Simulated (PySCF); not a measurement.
# Electric field gradients and quadrupole coupling constants

Compound: Hf(C5H4OH)Cl3, C5H5Cl3HfO (singlet state).
Cartesian coordinates in Å at the PBE0-D3(BJ)/def2-SVP level; atoms count from 1:
```
atom  x, y, z in Å
Hf1   -0.287    0.452   -1.302
C2     0.879   -0.710    0.620
O3     1.958   -1.461    0.363
C4     0.943    0.686    0.842
C5    -0.387    1.150    1.051
C6    -1.263    0.050    0.926
C7    -0.485   -1.102    0.631
H8     1.691   -2.274   -0.085
H9     1.855    1.278    0.861
H10   -0.678    2.180    1.255
H11   -2.348    0.080    1.008
H12   -0.862   -2.109    0.458
Cl13   1.251    2.058   -2.083
Cl14  -2.430    1.175   -1.967
Cl15   0.130   -1.531   -2.534
```

Field gradients from the PBE0/pcSseg-1 (def2-TZVP on Hf) density (PySCF, non-relativistic but for the core potentials past Kr), principal values in atomic units, ordered |Vxx| ≤ |Vyy| ≤ |Vzz|:

```csv
atom,Vxx,Vyy,Vzz
O3,-0.1110,-1.6604,1.7714
Cl13,-0.1780,-0.5056,0.6836
Cl14,-0.1853,-0.4914,0.6767
Cl15,-0.2487,-0.4908,0.7394
```

Find the asymmetry η = (Vxx − Vyy)/Vzz and the couplings χ = eQV/h (234.96 MHz × Q in barn × V in au), with Q(17O) = −0.0256 b, Q(35Cl) = −0.0817 b.

```tsv
atom	environment	nucleus	η	χzz (MHz)	χxx (MHz)	χyy (MHz)
O3	oxygen bonded to C and H	17O	0.87	-10.66	0.67	9.99
Cl13	chlorine bonded to Hf	35Cl	0.48	-13.12	3.42	9.71
Cl14	chlorine bonded to Hf	35Cl	0.45	-12.99	3.56	9.43
Cl15	chlorine bonded to Hf	35Cl	0.33	-14.19	4.77	9.42
```

The tensor is traceless: Vxx + Vyy + Vzz = 0.

What is Vzz at Cl13 in SI units (1 au = 9.71736 × 10²¹ V/m²)?

0.6836 au = 6.643 × 10²¹ V/m².

Were the hydrogens deuterons (Q(2H) = 0.00286 b), χzz would run from 208 kHz (H10, H11 and H12) to 300 kHz (H8).

Isolated species at its PBE0-D3(BJ)/def2-SVP geometry, gas phase. Atoms past krypton carry effective core potentials; spin–orbit coupling is left out. The basis is small and wasn't made for field gradients, so the couplings can be 20 % off.

The run behind these numbers computed NMR shieldings as well. Hardware: one thread, Arm Neoverse V1 (aarch64) (shared host). Cost: 75 s wall (with the writing of density and orbital grids), 1.5 GiB resident at most.
